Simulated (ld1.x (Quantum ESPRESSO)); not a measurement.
# LDA (PZ) RRKJ dataset for Mn (Z = 25), scalar-relativistic all-electron reference.

The input file (ld1.x (Quantum ESPRESSO) 7.5):

```
&input
   title='Mn', zed=25., rel=1, dft='PZ', iswitch=3,
   config='[Ar] 3d5.5 4s1.5 4p0',
   nld=3, rlderiv=2.15, eminld=-8.0, emaxld=5.0, deld=0.04
 /
 &inputp
   pseudotype=2, tm=.false., rho0=0.001, lloc=0,
   nlcc=.true., new_core_ps=.true., rcore=0.70,
   file_pseudopw='Mn.UPF', file_wfcaegen='ae.wfc', file_wfcncgen='nc.wfc', file_beta='beta', file_chi='chi'
 /
3
3P  2  1   6.00   0.00  1.10  1.10  0.0
3D  3  2   5.50   0.00  1.95  1.95  0.0
3S  1  0   2.00   0.00  1.25  1.25  0.0
 &test
   configts(1)='3s2 3p6 3d5.5 4s1.5 4p0'
 /
```

Command:

```bash
ld1.x < Mn.in > Mn.out
```

The program printed (shortened: banner, matrices, multipoles, cross overlaps and the repeated all-electron block are left out):

```
Program LD1 v.7.5
     --------------------------- All-electron run ----------------------------

     Mn
     scalar relativistic calculation

     atomic number is 25.00
     dft =PZ   lsd =0 sic =0 latt =0  beta=0.20 tr2=1.0E-14
     Exchange-correlation= PZ
                           (   1   1   0   0   0   0   0)
     mesh =1187 r(mesh) = 100.09544 a.u. xmin = -7.00 dx = 0.01250
     1 Ry =  13.60569312 eV, c = 137.03599908

     n l     nl                  e(Ry)          e(Ha)          e(eV)
     1 0     1S 1( 2.00)      -471.2958      -235.6479     -6412.3054
     2 0     2S 1( 2.00)       -54.3572       -27.1786      -739.5670
     2 1     2P 1( 6.00)       -46.0956       -23.0478      -627.1632
     3 0     3S 1( 2.00)        -6.1063        -3.0531       -83.0798
     3 1     3P 1( 6.00)        -3.8394        -1.9197       -52.2371
     3 2     3D 1( 5.50)        -0.3769        -0.1885        -5.1283
     4 0     4S 1( 1.50)        -0.3513        -0.1757        -4.7798
     4 1     4P 1( 0.00)        -0.0904        -0.0452        -1.2302

     final scf error:  5.7E-15 reached in  26 iterations

     Etot =   -2312.313063 Ry,   -1156.156531 Ha,  -31460.621934 eV

     Ekin =    2336.680214 Ry,    1168.340107 Ha,   31792.153922 eV
     Encl =   -5528.182976 Ry,   -2764.091488 Ha,  -75214.761103 eV
     Eh   =     978.831340 Ry,     489.415670 Ha,   13317.678830 eV
     Exc  =     -99.641641 Ry,     -49.820820 Ha,   -1355.693583 eV

     normalization and overlap integrals

     s(1S/1S) =  1.000000  <r> =   0.0610  <r2> =    0.0050  r(max) =   0.0400
     s(2S/2S) =  1.000000  <r> =   0.2801  <r2> =    0.0927  r(max) =   0.2331
     s(2P/2P) =  1.000000  <r> =   0.2474  <r2> =    0.0753  r(max) =   0.1885
     s(3S/3S) =  1.000000  <r> =   0.8555  <r2> =    0.8464  r(max) =   0.7361
     s(3P/3P) =  1.000000  <r> =   0.9098  <r2> =    0.9793  r(max) =   0.7547
     s(3D/3D) =  1.000000  <r> =   1.2941  <r2> =    2.3288  r(max) =   0.7642
     s(4S/4S) =  1.000000  <r> =   3.1725  <r2> =   11.7284  r(max) =   2.5693
     s(4P/4P) =  1.000000  <r> =   4.6768  <r2> =   26.2578  r(max) =   3.5560

     ------------------------ End of All-electron run ------------------------

     --------------------- Generating NC pseudopotential ---------------------

      Generating local pot.: lloc=0, matching radius rcloc =   1.2500

      Computing core charge for nlcc:

       r > 0.70 : true rho core
      Core charge pseudized with two Bessel functions
      Integrated core pseudo-charge :   2.84

      Wfc   3P  rcut= 1.112  Estimated cut-off energy=      144.75 Ry
      This function has    0 nodes for 0 < r <    1.112

      Wfc   3D  rcut= 1.927  Estimated cut-off energy=       63.22 Ry
      This function has    0 nodes for 0 < r <    1.927

     ------------------- End of pseudopotential generation -------------------

     Computing logarithmic derivative in   2.14340
     Computing logarithmic derivative in   2.14340
     Computing the partial wave expansion
       no projector for channel:   0
     R is outside the sphere for l=    1 j= 0.00
     R is outside the sphere for l=    2 j= 0.00

     ---------------------- Testing the pseudopotential ----------------------

     Mn
     scalar relativistic calculation

     atomic number is 25.00   valence charge is 15.00
     dft =PZ   lsd =0 sic =0 latt =0  beta=0.20 tr2=1.0E-14
     mesh =1187 r(mesh) = 100.09544 xmin = -7.00 dx = 0.01250

     n l     nl             e AE (Ry)        e PS (Ry)    De AE-PS (Ry)
     1 0     3S   1( 2.00)       -6.10625       -6.10626        0.00000
     2 1     3P   1( 6.00)       -3.83936       -3.83937        0.00001
     3 2     3D   1( 5.50)       -0.37692       -0.37692        0.00000
     2 0     4S   1( 1.50)       -0.35131       -0.38406        0.03275  !
     3 1     4P   1( 0.00)       -0.09042       -0.09394        0.00353

     eps = 3.6E-15  iter = 22

     Etot =   -2312.313063 Ry,   -1156.156531 Ha,  -31460.621934 eV
     Etotps =  -205.545640 Ry,    -102.772820 Ha,   -2796.590895 eV

     Ekin =      88.080170 Ry,      44.040085 Ha,    1198.391758 eV
     Encl =    -415.615603 Ry,    -207.807802 Ha,   -5654.738357 eV
     Ehrt =     170.564970 Ry,      85.282485 Ha,    2320.654633 eV
     Ecxc =     -26.182867 Ry,     -13.091434 Ha,    -356.236057 eV
     (Ecc =      -3.088403 Ry,      -1.544201 Ha,     -42.019859 eV)
     Epseu=     -22.392308 Ry,     -11.196154 Ha,    -304.662872 eV

     ---------------------- End of pseudopotential test ----------------------
```

The potential misses its own reference levels by up to 0.4 eV. ld1.x takes every shell without a wave as core, so the model core holds the 4s electrons as well and exchange and correlation see them twice. This cancels in the reference configuration, but the file is broken for other ones, and its errors say nothing about a proper core correction.

Generation and configuration tests took about 1.8 s on one core of a shared server CPU.
